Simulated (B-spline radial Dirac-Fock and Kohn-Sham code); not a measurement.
**Core and valence levels of Db³⁰⁺**

System: dubnium as Db³⁰⁺ in the configuration [Xe] 4f14 5d7 (predicted ground configuration); nuclear rms radius 5.9599 fm (A = 268).

These are calculated numbers from a radial atomic solver; the model is relaxed Dirac-Fock hole states (ΔSCF) with Breit and QED corrections and a finite nucleus. Correlation and solid-state effects are left out. Energies are counted from the vacuum level. Subshells whose hole state is unreliable or did not converge are left out.

All terms are in eV, carry their sign (relaxation lowers the binding energy) and add up to the binding energy; ⟨r⟩ is the mean radius of the orbital in the initial state.

```
subshell  −ε (Koopmans)  relaxation    Gaunt  retardation      QED  binding energy  ⟨r⟩ (bohr)
       K       162909.8     -104.82  -855.45        83.39  -414.29        161618.7       0.011
      L1        33015.4      -56.52  -113.30         9.42   -75.21               ?       0.045
      L2        32008.8      -63.63  -187.81        15.31   -11.73         31761.0       0.036
      L3        24431.5      -54.06  -108.91        28.08   -10.94         24285.7       0.048
      M1         9412.8      -27.24   -24.33         2.21   -17.44          9346.0       0.119
      M2         8947.1      -29.22   -39.21         2.51    -3.25          8877.9       0.111
      M3         7125.1      -24.27   -22.28         6.02    -3.15          7081.4       0.133
      M5         6079.6      -26.86   -12.35         1.96     0.29          6042.7       0.120
      N1         3239.9       -8.64    -6.47         0.62    -4.90          3220.5       0.256
      N2         3019.2       -8.98   -10.30         0.65    -0.80          2999.7       0.252
      N3         2503.0       -6.83    -5.41         1.61    -0.82          2491.6       0.291
      N5         2069.7       -6.87    -2.33         0.40     0.12          2061.1       0.294
      N6         1619.6       -8.05    -0.72        -0.04     0.35          1611.1       0.273
      N7         1594.1       -7.72    -0.13        -0.03     0.25          1586.5       0.278
      O1         1384.4       -1.45    -2.01         0.20    -1.49          1379.6       0.500
      O2         1283.1       -1.46    -3.03         0.19    -0.23          1278.5       0.508
      O3         1126.7       -1.03    -1.60         0.51    -0.24          1124.3       0.571
    O4,5          959.4       -0.91    -0.75         0.12     0.07           957.9       0.609
```

Problem. Which binding energy belongs in the row of L1?

Solution. 32779.8 eV, the sum of the terms in that row (to rounding).

For the deepest level, K (1s), the Breit terms make up -0.478 % of the binding energy, QED -0.256 % and orbital relaxation -0.065 %.

Spin-orbit splittings: 2p 7475.3 eV, 3p 1796.5 eV, 4p 508.2 eV, 4f 24.69 eV, 5p 154.2 eV.

Going to the tabulated ground configuration of the next ion removes an electron from O4,5 (5d), computed at 957.9 eV. NIST lists 948 ± 4 eV as the ionisation energy of this species (theoretical), -9.92 eV from the computed value. Where a p, d or f shell is open in either ion the computed value averages over both j values and all terms, while the table refers to the lowest levels; that difference holds spin-orbit splitting (largest in heavy or highly charged ions), term energies where several electrons share open shells, and correlation, and it can reach 10 % or more.
